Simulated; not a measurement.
## Which is lower?

The two ends of one reaction step of CH$_{6}$ClMgN, closed shell (PBE0-D4/def2-TZVP).

A:

Mg1  (-1.247, 0.927, -0.472)
N2  (0.437, 0.178, -0.863)
C3  (1.308, -0.684, -0.096)
Cl4  (-3.177, 1.966, -0.393)
H5  (-1.083, -0.147, 1.545)
H6  (-1.755, 0.189, 1.619)
H7  (0.867, 0.376, -1.756)
H8  (0.866, -0.920, 0.880)
H9  (2.287, -0.232, 0.118)
H10  (1.497, -1.652, -0.583)
(Å)

B:

```
atom    x (Å)    y (Å)    z (Å)
 Mg1  -1.6484   0.6639   0.4404
  N2   0.4899   0.5364   0.0848
  C3   0.8843  -0.8519  -0.2069
 Cl4  -2.3086   0.4468  -1.6883
  H5   1.0514   0.9070   0.8443
  H6  -2.0531   0.8239   2.0949
  H7   0.6767   1.1118  -0.7311
  H8   0.6890  -1.4740   0.6679
  H9   1.9405  -0.9452  -0.4701
 H10   0.2783  -1.2188  -1.0359
```

Basis: def2-TZVPP; cores frozen in the correlated methods. The outer core shell of Li, Na, Mg and K is correlated. The def2 sets are not built for correlating such inner shells, so the correlated values are less sure here. B3LYP uses VWN-RPA correlation.

Question: Which structure is lower at CCSD(T), and by how much? (Judge from chemistry; the value comes from the calculation.)

Answer: By the calculation: B, by 17.76 kcal/mol (electronic energy, against the other). By their contacts, A is a complex of CH₄ClMgN ([CH3][NH][Mg][Cl]) + H₂ and B is CH₆ClMgN ([CH3][NH2][MgH][Cl]).

All methods give the same order:

| method | E(B) − E(A) (kcal/mol) |
| --- | --- |
| SPW92 | -19.07 |
| PBE-D4 | -17.03 |
| BLYP-D4 | -16.04 |
| r2SCAN-D4 | -17.36 |
| B97M-V | -23.32 |
| PBE0-D4 | -19.11 |
| B3LYP-D4 | -17.85 |
| r2SCAN0-D4 | -18.88 |
| BHLYP-D4 | -20.27 |
| CAM-B3LYP-D4 | -19.04 |
| wB97X-V | -19.22 |
| wB97M-V | -18.74 |
| B2PLYP | -16.79 |
| PBE-QIDH | -18.58 |
| RPA on PBE | -17.92 |
| HF | -22.96 |
| MP2 | -15.50 |
| CCSD | -18.61 |
| CCSD(T) | -17.76 |

The T1 diagnostic stays at or below 0.009.

Labels in which every atom is bracketed show which atoms are joined, not bond orders.

For scale, one of the runs: CCSD(T)/def2-TZVPP, 220 basis functions, launched by `dft run in.yaml --threads 4 --pin off --events-out ev --progress --plain --max-ram 9574MiB`. The run took 99 s on 4 CPU threads of an Arm Neoverse V1 (shared host), with 3.6 GiB of host memory at its peak.
